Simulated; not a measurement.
Species: Re8+. Configuration: [Kr] 4d10 4f14 5s1 5p6 (not the ground configuration).

Calculated with a radial shooting solver on a logarithmic mesh with Libxc functionals: scalar-relativistic Kohn-Sham, BLYP, spin-polarised, spherical densities, finite nucleus; open shells are filled with parallel spins first (spin-orbit coupling, left out, can overturn this in heavy ions); Fermi nuclear charge, rms radius 5.3698 fm.

Energy parts (Ry):
| part | energy |
|---|---|
| total | -33345.3887 |
| kinetic | 36838.5476 |
| electron-nucleus | -81934.3004 |
| Hartree | 12404.9354 |
| exchange-correlation | -654.5713 |

Orbitals (lengths in bohr, moments of r in powers of bohr):
orbital  occ.  eigenvalue (Ry)       <r^4>
1s up       1        -5274.743   5.458e-07
1s down     1        -5274.730   5.458e-07
2s up       1        -922.0274  0.00008166
2s down     1        -922.0195  0.00008166
2p up       3        -806.0287  0.00006449
2p down     3        -806.0208  0.00006449
3s up       1        -220.2426    0.002991
3s down     1        -220.2348    0.002991
3p up       3        -186.0230    0.003229
3p down     3        -186.0150    0.003229
3d up       5        -147.1767    0.002491
3d down     5        -147.1688    0.002491
4s up       1        -52.92076     0.06954
4s down     1        -52.90639     0.06947
4p up       3        -41.69070     0.09261
4p down     3        -41.67460     0.09243
4d up       5        -27.58351      0.1335
4d down     5        -27.56252      0.1329
4f up       7        -11.88232      0.3263
4f down     7        -11.84988      0.3226
5s up       1        -14.73078       1.750
5s down     0        -14.64119       1.759
5p up       3        -11.68391       2.837
5p down     3        -11.59977       2.868

The highest occupied level is 5p down at -157.82 eV. The configuration is held as typed, so some empty levels lie below it. The electron density at the nucleus is 1.649e+06 e/bohr^3 (large components only). Summed over all electrons, <r^2> = 20.68 bohr^2, which gives a Langevin (diamagnetic) susceptibility term of -16.4 x 10^-6 cm^3/mol.

Time and hardware: the run behind this took 0.27 s of wall time on one thread (processor not recorded).
